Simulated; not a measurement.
The numbers below are computed, except where a source is named.
Neutral radon, 86 electrons, occupied as [Xe] 4f14 5d9 6s2 6p6 5f1 (not the ground configuration). Code: a radial shooting solver on a logarithmic mesh with Libxc functionals. Model: scalar-relativistic Kohn-Sham, SCAN, spin-polarised, spherical densities, finite nucleus; open shells are filled with parallel spins first (spin-orbit coupling, left out, can overturn this in heavy ions); meta-GGA in the generalised Kohn-Sham scheme; Fermi nuclear charge, rms radius 5.6915 fm.

Radial electron density D(r) = 4 pi r^2 rho(r):

```
   r/bohr * D(r) (the largest magnitude, 166, reaches the edge; | marks zero)
0.0005825 | *
0.0008349 |   *
 0.001206 |      *
 0.001729 |          *
 0.002498 |                *
 0.003581 |                       *
 0.005173 |                               *
 0.007415 |                                      *
  0.01071 |                                       *
  0.01536 |                                    *
  0.02219 |                                    *
   0.0318 |                                             *
  0.04595 |                                                      *
  0.06586 |                                              *
   0.0944 |                                            *
   0.1364 |                                                   *
   0.1955 |                                  *
   0.2825 |                                 *
   0.4049 |                             *
    0.585 |            *
   0.8384 |        *
    1.211 |   *
    1.736 | *
    2.509 |*
    3.596 *
    5.195 *
    7.447 *
    10.67 *
    15.42 *
     22.1 *
    31.94 *
```

D(r) has 5 maxima, at r = 0.00973, 0.0463, 0.129, 0.326, 16.3 bohr, and minima at 0.0192, 0.0824, 0.233, 6.66 bohr, inside which lie 1.86, 10.91, 30.15, 85.01 electrons.

Run time: the run behind this took 0.38 s on one thread (processor not recorded).
